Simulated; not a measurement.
Exchange energies: the exact (Fock) value of the Kohn-Sham orbitals and density-functional approximations, as 100 (|E| - |E exact|)/|E exact|, negative where the magnitude is too small. Species: Os3+ [Xe] 4f14 5d5; Sr2+ [Kr]; S12+ [He] 2s2. Method: non-relativistic Kohn-Sham, exchange-only LDA, spin-polarised, spherical densities, point nucleus; computed with a radial shooting solver on a logarithmic mesh with Libxc functionals. Every spin shell is full or empty, so the densities are truly spherical. Functionals are evaluated on that one density, not self-consistently.

| functional | Os3+ | Sr2+ | S12+ |
|---|---|---|---|
| exact (hartree) | -316.022 | -101.526 | -12.4709 |
| LDA | -3.83 | -5.44 | -12.49 |
| B88 | +0.14 | +0.05 | -0.10 |
| PBE | -0.28 | -0.43 | -0.90 |
| RPBE | -0.15 | -0.19 | +0.58 |
| PW91 | +0.12 | 0.00 | -0.58 |
| PW86 | -0.30 | -0.02 | +0.76 |
| OPTX | +1.91 | +0.92 | -0.01 |
| WC | -0.57 | -0.96 | -2.91 |
| EV93 | -0.42 | -0.09 | +4.40 |
| TPSS | -0.35 | -0.15 | +0.56 |
| revTPSS | -0.84 | -0.84 | +0.33 |
| SCAN | +0.12 | +0.25 | -0.43 |
| TASK | -1.80 | -2.37 | -3.32 |
| MVS | +0.12 | +0.04 | -0.75 |

Cost: 3 timed runs behind this needed 0.08 to 0.29 s of wall time each, on one thread (processor not recorded).
